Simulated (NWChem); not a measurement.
```
          SMILES  formula  geometry optimised at
-  -------------  -------  ---------------------
A     [OH][ZrH3]    ZrH4O          PBE0/def2-SVP
B     OB(O)[SeH]  BH3SeO2          PBE0/def2-SVP
C  C(#N)CC[SiH3]  C3H7NSi          PBE0/def2-SVP
D        [I][Ag]      AgI  PBE0-D3(BJ)/def2-TZVP
```

Question: Rank by dipole moment, lowest first, as NWChem gives it at PBE0/def2-SVP; def2 core potentials past Kr. Flexible species stand in one conformer each, which need not be the lowest.

Answer: B (1.42 D), A (2.03 D), C (3.85 D), D (4.96 D)
